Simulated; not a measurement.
Ts, 117 electrons, occupied as [Rn] 5f14 6d10 7s2 7p5 (a chosen configuration; the ground configuration is not known).

Method: scalar-relativistic Kohn-Sham, r2SCAN, spin-unpolarised, spherical densities, finite nucleus; meta-GGA in the generalised Kohn-Sham scheme; Fermi nuclear charge, rms radius 6.13 fm (estimated from 0.836 A^(1/3) + 0.57 fm); hard spherical wall at 20 bohr; computed with a radial shooting solver on a logarithmic mesh with Libxc functionals.

Energy parts (eV):
total: -1439365.66
kinetic: 1989575.56
electron-nucleus: -3911225.09
Hartree: 502479.21
exchange-correlation: -20195.34

Orbitals (lengths in bohr, moments of r in powers of bohr; r(max) is where P^2 peaks):
orbital,occ.,eigenvalue (eV),r(max),<r^4>,<1/r>,<r^2>
1s,2,-217488.6,0.004615,4.633e-08,211.8,0.0001192
2s,2,-45368.71,0.03126,5.444e-06,49.94,0.001722
2p,6,-32884.58,0.02995,7.371e-06,33.38,0.001900
3s,2,-12326.16,0.09146,0.0001964,17.52,0.01133
3p,6,-9011.536,0.1017,0.0003176,13.10,0.01422
3d,10,-7184.357,0.08485,0.0002618,11.66,0.01229
4s,2,-3623.431,0.2033,0.003641,7.605,0.05055
4p,6,-2552.022,0.2316,0.006311,5.996,0.06614
4d,10,-1855.753,0.2349,0.007739,5.328,0.07165
4f,14,-1235.118,0.1975,0.006850,4.944,0.06411
5s,2,-993.4981,0.4040,0.05142,3.601,0.1930
5p,6,-635.3278,0.4686,0.09778,2.884,0.2645
5d,10,-376.4819,0.5134,0.1622,2.476,0.3346
5f,14,-142.2128,0.5548,0.3255,2.067,0.4509
6s,2,-208.6603,0.7851,0.7932,1.692,0.7564
6p,6,-105.2777,0.9549,1.968,1.293,1.177
6d,10,-32.0579,1.178,6.707,0.9620,2.070
7s,2,-25.3311,1.679,23.36,0.6935,3.968
7p,5,-6.3860,2.371,136.8,0.4450,9.194

The highest occupied level is 7p at -6.386 eV. The electron density at the nucleus is 6.515e+07 e/bohr^3 (large components only). The density falls to 0.001 e/bohr^3 at r = 4.84 bohr. The pressure on the wall is 1.62e-09 GPa.

Timing: the run behind this took 0.22 s on one thread (processor not recorded).
